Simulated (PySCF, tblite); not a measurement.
Isomers of C5H14N2Si2. Calculated harmonic vibrations of the isolated species, GFN2-xTB (tblite), most abundant isotopes, no scaling. Errors from tens to a few hundred cm⁻¹ against measured bands are possible. Modes of hydrogen on silicon can be 10 to 20 % off. One conformer each.

Electronic energies: PBE0/pcSseg-1 single points on the GFN2-xTB geometries (PySCF, gas phase).

| SMILES | electronic energy, lowest = 0 (kcal/mol) |
| --- | --- |
| C[SiH2]N([SiH3])CCCC#N | 0.0 |
| CC(C)([SiH2]N)[SiH2]CC#N | 0.5 |
| CN(C)[SiH2]C[SiH2]CC#N | 7.5 |
| C#C[SiH2]N[SiH2]NC(C)C | 10.4 |
| C=CC/C=N\[SiH2]N(C)[SiH3] | 19.3 |
| C#CC[C@@H](CN[SiH3])N[SiH3] | 47.7 |

**Question.** How do GFN2-xTB zero-point energies change the relative energies?

**Answer.** 
```
                     SMILES  ZPE (kcal/mol)  of it from modes above 1550 cm⁻¹  electronic (kcal/mol)  with ZPE, lowest = 0 (kcal/mol)  lowest mode (cm⁻¹)  rings
     C[SiH2]N([SiH3])CCCC#N           110.3                              57.8                    0.0                              0.0                  24      0
   CC(C)([SiH2]N)[SiH2]CC#N           110.8                              60.5                    0.5                              0.9                  29      0
     CN(C)[SiH2]C[SiH2]CC#N           110.6                              58.5                    7.5                              7.8                  18      0
     C#C[SiH2]N[SiH2]NC(C)C           110.8                              60.5                   10.4                             10.8                  18      0
  C=CC/C=N\[SiH2]N(C)[SiH3]           109.1                              59.5                   19.3                             18.1                  12      0
C#CC[C@@H](CN[SiH3])N[SiH3]           107.8                              58.0                   47.7                             45.2                  37      0
```

The zero-point energies span 3.0 kcal/mol, from `C#CC[C@@H](CN[SiH3])N[SiH3]` to `CC(C)([SiH2]N)[SiH2]CC#N`. The order is unchanged.

**Question.** And how do the electronic energies of GFN2-xTB itself compare?

**Answer.** `C[SiH2]N([SiH3])CCCC#N` 0.0; `CC(C)([SiH2]N)[SiH2]CC#N` 28.3; `CN(C)[SiH2]C[SiH2]CC#N` 25.3; `C#C[SiH2]N[SiH2]NC(C)C` 9.2; `C=CC/C=N\[SiH2]N(C)[SiH3]` 0.2; `C#CC[C@@H](CN[SiH3])N[SiH3]` 19.3 kcal/mol, lowest = 0. Against the energies above, taken from the same isomer `C[SiH2]N([SiH3])CCCC#N`, the largest difference is 28.4 kcal/mol.

Wall time of the runs with 23 atoms in the input: PBE0/pcSseg-1 NMR shielding in PySCF (6 runs), 40 s to 2.2 min each. They ran on one thread of Arm Neoverse N1 or Intel Xeon 6975P-C. The times give a sense of scale. The hosts were shared, so the times are rough.
